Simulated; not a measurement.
CH10FNSi, singlet: at the start structure of a reaction step.

Input (in.yaml):

```yaml
crystal:
  periodic: [false, false, false]
  atoms:
    - {symbol: Si, position_ang: [-1.251478, -0.816039, 0.396739]}
    - {symbol: C, position_ang: [-0.541470, -0.467204, 2.082564]}
    - {symbol: H, position_ang: [-0.291106, -1.576280, -0.454116]}
    - {symbol: H, position_ang: [-2.504203, -1.618444, 0.471878]}
    - {symbol: H, position_ang: [-1.579087, 0.444847, -0.329513]}
    - {symbol: H, position_ang: [1.666658, 1.252810, -2.761809]}
    - {symbol: N, position_ang: [1.080947, 0.806660, -2.066649]}
    - {symbol: H, position_ang: [1.578992, 1.034104, -0.547527]}
    - {symbol: F, position_ang: [1.834577, 1.142562, 0.380574]}
    - {symbol: H, position_ang: [0.371879, 0.121006, 1.971828]}
    - {symbol: H, position_ang: [-0.303013, -1.397786, 2.602320]}
    - {symbol: H, position_ang: [-1.252330, 0.093155, 2.693833]}
    - {symbol: H, position_ang: [1.050296, -0.185348, -2.269905]}
    - {symbol: H, position_ang: [0.139340, 1.165957, -2.170217]}
basis:
  gaussian: {orbitals: "def2-QZVPP.json"}
correlation: {method: mp2}
```

The basis file named in the input lies beside it (Basis Set Exchange, JSON).

Command:

```bash
dft run in.yaml --threads 8 --pin off --events-out ev --progress --plain --max-ram 19148MiB
```

Output of the program:

```
Functional definition: HF
  name "HF"
  cite "Fock, Z. Phys. 61, 126 (1930) doi:10.1007/BF01340294"
  parent pbe
  exchange = exact_x
  correlation = 0
3194 factors; integrals over basis functions are off by at most 8.7e-4 eV
mean field evaluation 1: about -13237.7167 eV, gradient 4.5e1 eV
mean field evaluation 2: about -13237.7920 eV, gradient 4.5e1 eV
mean field evaluation 4: about -13242.1483 eV, gradient 3.5e0 eV
mean field evaluation 8: about -13242.2001 eV, gradient 2.9e-1 eV
mean field -13242.20037744 eV, -486.6418879851 hartree, gradient 8.4e-7 eV, S^2 0.000000; 0 other end points of the search recorded, 0 dependent functions left out
8 core orbitals not correlated: weight in the atoms' cores, before any rotation towards them, 1.000 or more for the frozen orbitals, at most 0.000 for the correlated occupied ones
reference -13242.20037744 eV, -486.6418879851 hartree; 15, 15 occupied and 518, 518 virtual orbitals, 3194 factors
second order -24.42322357 eV of doubles, -0.00000000 eV of singles
Total energy: -13266.62360101 eV, -487.5394248965 hartree
```

The lines “mean field evaluation” count trial sets of orbitals through the whole run, from several starts and some on an approximate energy, so they need not fall steadily or lie above the final value.

The run took 70 s on 8 CPU threads of an AMD EPYC (shared host), with 3.4 GiB of host memory at its peak.
